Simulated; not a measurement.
`B[SiH2][SiH](C)N` and `C[SiH](N)O` differ in one atom or group.

PBE0-D4/def2-TZVP geometries, multiplicity 1. Each molecule was computed in one conformer, which needn't be the lowest.

```tsv
property	`B[SiH2][SiH](C)N`
HOMO energy (PBE/def2-TZVPP) / eV	-5.67
HOMO–LUMO gap (PBE/def2-TZVPP) / eV	2.55
size of the dipole moment (PBE/def2-TZVPP) / D	1.26
HOMO energy (ωB97M-V/def2-TZVPP) / eV	-8.81
LUMO energy (B3LYP/def2-TZVPP) / eV	-2.42
HOMO–LUMO gap (B3LYP/def2-TZVPP) / eV	4.16
```

(1) What does the change do to each property? (An estimate is asked.)

## Answers

(1) The program gave:
```tsv
property	`C[SiH](N)O`	shift
HOMO energy (PBE/def2-TZVPP) / eV	-6.00	-0.33
HOMO–LUMO gap (PBE/def2-TZVPP) / eV	6.05	3.50
size of the dipole moment (PBE/def2-TZVPP) / D	2.12	0.86
HOMO energy (ωB97M-V/def2-TZVPP) / eV	-9.83	-1.02
LUMO energy (B3LYP/def2-TZVPP) / eV	0.51	2.93
HOMO–LUMO gap (B3LYP/def2-TZVPP) / eV	7.72	3.56
```

With PBE0 the HOMO falls by 0.67 eV and the LUMO rises by 3.11 eV, so the gap widens by about 3.78 eV. PBE moves the HOMO by -0.33 eV and ωB97M-V by -1.02 eV. Dipoles are sizes alone; their direction can turn.

B3LYP here is the variant with VWN-RPA as its local correlation; programs differ in this.

Positive LUMOs are unbound, so they and the gaps depend on the basis.

Wall-clock times of runs on species here (11 to 15 atoms): PBE0-D4/def2-TZVPP single point (2 runs), 1.6 to 3.5 s each on 2 to 4 threads; PBE0-D4/def2-TZVP vibrational analysis, 2.5 min on 2 threads. The processor was AMD EPYC 9R45 (where recorded). Some hosts were shared, and the program was a development build.
